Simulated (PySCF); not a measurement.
# Si2GeH8O2

Si2GeH8O2 is a small molecule, neutral, singlet. The structure, one conformer, was relaxed in the gas phase by PBE0-D3(BJ)/def2-SVP. No frequency run checks that it is a minimum.

SMILES: [SiH3][O][GeH2][O][SiH3]

Coordinates in Å:
```
Ge1     0.042   -1.554    0.509
O2     -1.348   -0.462    0.544
Si3    -1.664    1.044    1.172
O4      1.389   -0.690   -0.238
Si5     1.631    0.231   -1.600
H6     -0.370   -2.740   -0.368
H7      0.488   -1.883    1.938
H8     -1.337    2.107    0.174
H9     -3.113    1.119    1.514
H10    -0.852    1.280    2.408
H11     0.988   -0.406   -2.792
H12     1.057    1.599   -1.423
H13     3.100    0.339   -1.830
```

Shieldings: GIAO PBE0/pcSseg-1. Shifts are against computed references at the same level: H TMS (σ 31.27 ppm), Si TMS (σ 352.0 ppm). Core levels by delta-SCF with SCAN, pcX-2 on the ionised atom and pcseg-1 elsewhere, spin-free X2C (2p3/2 is the spin-free 2p value less a third of a first-order spin-orbit splitting); from the vacuum level, for chosen atoms.

Task: Give the shieldings and core levels atom by atom.

Result: 
```csv
atoms,bonded to,σ (ppm),δ (ppm),core level (eV)
Ge1,2 O + 2 H,1340.3,-,-
O2,1 Ge + 1 Si,294.5,-,1s 537.55
Si3,1 O + 3 H,384.2,-32.2,2p3/2 107.40
O4,1 Ge + 1 Si,294.7,-,1s 537.53
Si5,1 O + 3 H,385.4,-33.4,2p3/2 107.39
H6,1 Ge,25.81,5.46,-
H7,1 Ge,25.82,5.45,-
H8 H9 H10,1 Si,26.15,5.12,-
H11 H12 H13,1 Si,26.15,5.12,-
```

Values are those of this one static structure, with the three H of a rotating XH3 group averaged; atoms that internal rotation interchanges would show their mean in an NMR spectrum.

Task: By CAM-B3LYP/def2-SVPD (TDDFT singlets, Tamm-Dancoff triplets, ionisation by delta-SCF), where does absorption start, and what does vertical ionisation take?

Result: The first singlet with intensity lies at 7.35 eV (f 0.003); what lies below it is dark. The lowest singlet lies at 7.25 eV (f 0.001), the strongest of the first 6 at 7.58 eV (f 0.005), the lowest triplet at 6.87 eV; vertical ionisation takes 10.68 eV.

Shieldings and excitations lack spin-orbit coupling, which matters at and next to atoms heavier than Zn.

Time and hardware: 3 timed runs behind this (inputs of 13 atoms) took 20 s to 4 min of wall time each, on one thread of Arm Neoverse V1. For example: PBE0/pcSseg-1 NMR shielding, 20 s; TDDFT CAM-B3LYP/def2-SVPD, 4 min. This isn't a like-for-like benchmark. The hosts were shared with other jobs, which can slow a run.
